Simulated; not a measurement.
Values are calculated unless marked as measured or tabulated.
Task: Neutral americium, [Rn] 5f7 7s2. Code: a radial shooting solver on a logarithmic mesh with Libxc functionals. Model: non-relativistic Kohn-Sham, PBE, spin-polarised, spherical densities, point nucleus. Every spin shell is full or empty, so the densities are truly spherical. Functionals are evaluated on that one density, not self-consistently. Rank these exchange functionals by their error against the exact value of the orbitals, and give that value: LDA, revPBE, PW86, WC, AM05, SOGGA, G96, EV93, TPSS, revTPSS, SCAN, MS2, Tao-Mo, TASK.

Result: Exact: -454.764 hartree. From best to worst, with 100 (|E| - |E exact|)/|E exact| (equal figures are ties): SCAN +0.02, revPBE -0.25, PW86 -0.44, TPSS -0.46, G96 +0.48, EV93 -0.55, WC -0.57, MS2 -0.67, Tao-Mo -0.82, revTPSS -0.88, SOGGA -1.68, TASK -1.71, AM05 -3.35, LDA -3.51.

Cost: the run behind this needed 0.36 s of wall time on one thread (processor not recorded).
